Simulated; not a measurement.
Reactions of `CC=C(F)[SiH3]`.

Computed with an electronic-structure code on PBE0-D4/def2-TZVP structures; ΔE is electronic, products minus reactants. CCSD(T)/CBS adds triple-zeta CCSD(T) − MP2 to the extrapolated MP2 energy (def2 sets, frozen cores). This one scheme is used for every species. Double bonds are as drawn, so ΔE can hold a change between cis and trans. Functionals use def2-TZVPP. def2 core potentials past Kr. For In outer-core shells are correlated without core-valence functions, which leaves a few kJ/mol of doubt a bond. One conformer a species, not always the lowest.

```json
{"reaction": "`C/C=C(\\F)[SiH3]` + `[OH][In]([F])[SH]` → `[F][In]([SH])[O][SiH3]` + `C/C=C\\F`", "HF/CBS(def2) (kJ/mol)": "-130", "PBE0-D4 (kJ/mol)": "-92", "ωB97X-V (kJ/mol)": "-100", "CCSD(T)/CBS(def2) (kJ/mol)": "-103"}
{"reaction": "`C/C=C(\\F)[SiH3]` + `[AlH2][SH]` → `[AlH2][S][SiH3]` + `C/C=C\\F`", "HF/CBS(def2) (kJ/mol)": "-66", "PBE0-D4 (kJ/mol)": "-66", "ωB97X-V (kJ/mol)": "-62", "CCSD(T)/CBS(def2) (kJ/mol)": "-64"}
{"reaction": "`C/C=C(\\F)[SiH3]` + `CO[SiH]` → `[SiH]O[SiH3]` + `C/C=C(/C)F`", "HF/CBS(def2) (kJ/mol)": "-184", "PBE0-D4 (kJ/mol)": "-161", "ωB97X-V (kJ/mol)": "-165", "CCSD(T)/CBS(def2) (kJ/mol)": "-170"}
{"reaction": "`C/C=C(\\F)[SiH3]` + `CC1C[SiH2]1` → `CC1([SiH3])C[SiH2]1` + `C/C=C\\F`", "HF/CBS(def2) (kJ/mol)": "-5", "PBE0-D4 (kJ/mol)": "-13", "ωB97X-V (kJ/mol)": "-10", "CCSD(T)/CBS(def2) (kJ/mol)": "-14"}
{"reaction": "`C/C=C(\\F)[SiH3]` + `COB(N)O` → `COB(N)O[SiH3]` + `C/C=C\\F`", "HF/CBS(def2) (kJ/mol)": "-114", "PBE0-D4 (kJ/mol)": "-84", "ωB97X-V (kJ/mol)": "-91", "CCSD(T)/CBS(def2) (kJ/mol)": "-92"}
{"reaction": "`C/C=C(\\F)[SiH3]` + `BNC` → `BN(C)[SiH3]` + `C/C=C\\F`", "HF/CBS(def2) (kJ/mol)": "-44", "PBE0-D4 (kJ/mol)": "-32", "ωB97X-V (kJ/mol)": "-36", "CCSD(T)/CBS(def2) (kJ/mol)": "-39"}
{"reaction": "`C/C=C(\\F)[SiH3]` + `CO[Si](N)(F)Cl` → `N[Si](F)([SiH3])Cl` + `C/C=C(\\F)OC`", "HF/CBS(def2) (kJ/mol)": "176", "PBE0-D4 (kJ/mol)": "140", "ωB97X-V (kJ/mol)": "152", "CCSD(T)/CBS(def2) (kJ/mol)": "164"}
{"reaction": "`C/C=C(\\F)[SiH3]` + `CO[Si](N)(O)[SiH3]` → `N[Si](O)([SiH3])O[SiH3]` + `C/C=C(/C)F`", "HF/CBS(def2) (kJ/mol)": "-200", "PBE0-D4 (kJ/mol)": "-180", "ωB97X-V (kJ/mol)": "-181", "CCSD(T)/CBS(def2) (kJ/mol)": "-187"}
{"reaction": "`C/C=C(\\F)[SiH3]` + `BO` → `BO/C(F)=C/C` + SiH₄", "HF/CBS(def2) (kJ/mol)": "43", "PBE0-D4 (kJ/mol)": "49", "ωB97X-V (kJ/mol)": "49", "CCSD(T)/CBS(def2) (kJ/mol)": "59"}
{"reaction": "`C/C=C(\\F)[SiH3]` + `CBBO` → `CBBOC` + `C=C(F)[SiH3]`", "HF/CBS(def2) (kJ/mol)": "53", "PBE0-D4 (kJ/mol)": "63", "ωB97X-V (kJ/mol)": "58", "CCSD(T)/CBS(def2) (kJ/mol)": "62"}
```

Largest T1 diagnostic: 0.016, for `[OH][In]([F])[SH]`.

Wall times of runs on species here (5 to 15 atoms): PBE0-D4/def2-TZVPP single point (26 runs), 0.45 to 8 s each on 2 to 4 threads, plus one NVIDIA H100 GPU for 3 of the runs; wB97X-V/def2-TZVPP single point (26 runs), 1.9 to 15 s each on 2 to 4 threads, plus one NVIDIA H100 GPU for 3 of the runs; PBE0-D4/def2-TZVP relaxation (26 runs), 2 to 94 s each on 2 to 4 threads, plus one NVIDIA H100 GPU for 3 of the runs; CCSD(T)/def2-TZVPP single point (26 runs), 1 s to 11 min each on 2 to 4 threads, plus one NVIDIA H100 GPU for 4 of the runs; PBE0-D4/def2-TZVP vibrational analysis (18 runs), 9 s to 4.4 min each on 2 to 4 threads. They ran on various AMD EPYC, Arm Neoverse and Intel Xeon processors (where recorded). Some hosts and some GPUs were shared, so the times are rough. The program was a development build.
